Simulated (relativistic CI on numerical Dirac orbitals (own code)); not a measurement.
**Line list: Electric-dipole lines, Ac⁸⁴⁺**

Calculated at this level of theory: Dirac-Coulomb-Breit CI, orbitals from a KLI potential per configuration, model QED (radiative potential, 1s self-energy scaled to tabulated hydrogen-like ionisation energies), unscaled Slater integrals (own radial code, finite nucleus).

Configuration list (outside the closed core 1s2): 2s²2p, 2s2p², 2p³, 2s²3s, 2p²3s, 2s²3p, 2p²3p, 2s²3d, 2p²3d, 2s2p3s, 2s2p3p, 2s2p3d, 2s²4s, 2s²4p, 2s²4d, 2s²4f. Levels of other configurations are missing.

```tsv
λ vac (Å)	Lower	Upper	A (s⁻¹)	E lower (10³ cm⁻¹)	E upper (10³ cm⁻¹)
0.6961	2s²2p ²P°1/2 [1]	2s²3d ²D3/2 [27]	3.51e+15	0	143658
0.6969	2s2p² ²D3/2 [7]	2s2p3d ²F°5/2 [72]	3.45e+15	31420	174918
0.6974	2s2p² ²D5/2 [5]	2s2p3d ²F°7/2 [66]	3.54e+15	30612	174004
0.6984	2p³ ²D°5/2 [13]	2p²3d ²F7/2 [121]	3.49e+15	62282	205472
0.6994	2s2p² ⁴P1/2 [2]	2s2p3d ²P°3/2 [35]	4.19e+15	3092	146074
0.7011	2p³ ²P°3/2 [8]	2p²3d ²D5/2 [93]	4.46e+15	34582	177217
0.8496	2s²2p ²P°3/2 [3]	2s²3d ²D5/2 [33]	3.16e+15	28065	145764
0.8502	2s2p² ⁴P5/2 [9]	2s2p3d ⁴D°7/2 [76]	4.39e+15	58476	176091
0.8506	2s2p² ⁴P5/2 [9]	2s2p3d ²D°5/2 [75]	2.54e+15	58476	176042
0.8510	2s2p² ⁴P3/2 [4]	2s2p3d ⁴P°5/2 [37]	3.06e+15	30262	147766
0.8515	2s2p² ²D5/2 [5]	2s2p3d ²F°7/2 [38]	3.42e+15	30612	148047
0.8515	2s2p² ²P3/2 [11]	2s2p3d ²D°5/2 [91]	4.68e+15	59636	177069
0.8535	2p³ ⁴S°3/2 [12]	2p²3d ²D5/2 [100]	3.61e+15	62108	179278
0.8537	2p³ ²P°3/2 [15]	2p²3d ²P3/2 [131]	4.98e+15	90637	207770
0.8538	2p³ ²P°3/2 [15]	2p²3d ²D5/2 [130]	4.27e+15	90637	207758
0.8543	2p³ ²D°5/2 [13]	2p²3d ²F7/2 [101]	5.45e+15	62282	179340
0.8566	2s2p² ²D3/2 [7]	2s2p3d ²F°5/2 [40]	2.67e+15	31420	148159
0.8566	2p³ ²P°3/2 [8]	2p²3d ²D5/2 [43]	3.38e+15	34582	151320
2.4247	2s²3d ²D3/2 [27]	2s²4f ²F°5/2 [109]	7.19e+14	143658	184900
2.5287	2s²3d ²D5/2 [33]	2s²4f ²F°7/2 [110]	6.66e+14	145764	185311
```

Terms are leading LS components. Brackets give the number of a level in order of energy, since labels repeat. The list gives strong lines, with weight on those to low levels, without lines whose two gauges differ by over a factor of 2.5. Levels whose partners in the same complex of configurations lie outside the list can be far off, and so can their lines. Rates are taken at the computed energies, electric ones in the length gauge.

At this charge energies of transitions that change n are usually good to better than 1 %, and those within a shell (Δn = 0) to a few per cent.

LS names give the leading component of a level, which can be under half, so a name can repeat, a term be missing and a line seem to break the LS rules.

Cost: the calculation behind this needed 0.37 s of wall time on one thread (processor not recorded).
